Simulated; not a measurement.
Results of a calculation; reference values are marked as such.
All-electron atom: the seaborgium ion Sg6+ in [Rn] 5f14.

Code: a radial shooting solver on a logarithmic mesh with Libxc functionals. Model: Dirac Kohn-Sham, Slater X-alpha with alpha = 0.74, spin-unpolarised, spherical densities, point nucleus.

Energy parts (hartree):
total: -40855.6437
kinetic: 55878.4575
electron-nucleus: -110651.1460
Hartree: 14580.3915
exchange: -663.3466

Orbitals (lengths in bohr, moments of r in powers of bohr):
orbital  occ.  eigenvalue (hartree)       <r^4>   <1/r>  small-component weight
1s1/2       2             -6102.045   8.683e-08   165.7                1.81e-01
2s1/2       2             -1210.366  0.00001084   43.44                4.39e-02
2p1/2       2             -1171.490   5.895e-06   43.16                4.41e-02
2p3/2       4             -877.3014  0.00001506   26.92                3.46e-02
3s1/2       2             -320.9012   0.0003880   15.38                1.53e-02
3p1/2       2             -303.4393   0.0003202   15.22                1.53e-02
3p3/2       4             -233.1377   0.0006305   10.89                1.25e-02
3d3/2       4             -207.5383   0.0003839   10.79                1.24e-02
3d5/2       6             -194.7564   0.0004590   10.08                1.18e-02
4s1/2       2             -90.42441    0.007401   6.561                5.88e-03
4p1/2       2             -82.28687    0.007281   6.427                5.76e-03
4p3/2       4             -62.68145     0.01314   4.947                4.67e-03
4d3/2       4             -50.44056     0.01273   4.780                4.45e-03
4d5/2       6             -47.10850     0.01476   4.527                4.21e-03
4f5/2       6             -30.96860     0.01274   4.305                3.87e-03
4f7/2       8             -30.01043     0.01365   4.211                3.77e-03
5s1/2       2             -23.90561      0.1130   3.009                2.15e-03
5p1/2       2             -20.43671      0.1273   2.887                2.03e-03
5p3/2       4             -15.05846      0.2328   2.311                1.59e-03
5d3/2       4             -10.13456      0.3309   2.099                1.36e-03
5d5/2       6              -9.35533      0.3905   1.993                1.27e-03
5f5/2       6              -3.73149       1.186   1.563                8.21e-04
5f7/2       8              -3.59099       1.316   1.521                7.86e-04
6s1/2       2              -5.88972       2.259   1.290                5.74e-04
6p1/2       2              -4.75201       3.168   1.175                4.88e-04
6p3/2       4              -3.74783       6.197  0.9484                3.50e-04

The highest occupied level is 5f7/2 at -97.716 eV. Summed over all electrons, <r^2> = 36.66 bohr^2, which gives a Langevin (diamagnetic) susceptibility term of -29 x 10^-6 cm^3/mol. For comparison, the ionisation energy in NIST's Atomic Spectra Database is 109 eV (theoretical). In exact Kohn-Sham theory the highest level is minus the ionisation energy, but local and semilocal functionals leave it too shallow, through self-interaction and a potential that decays too fast; potentials with the right tail come closer.

Cost: the calculation behind this needed 0.19 s on one thread (processor not recorded).
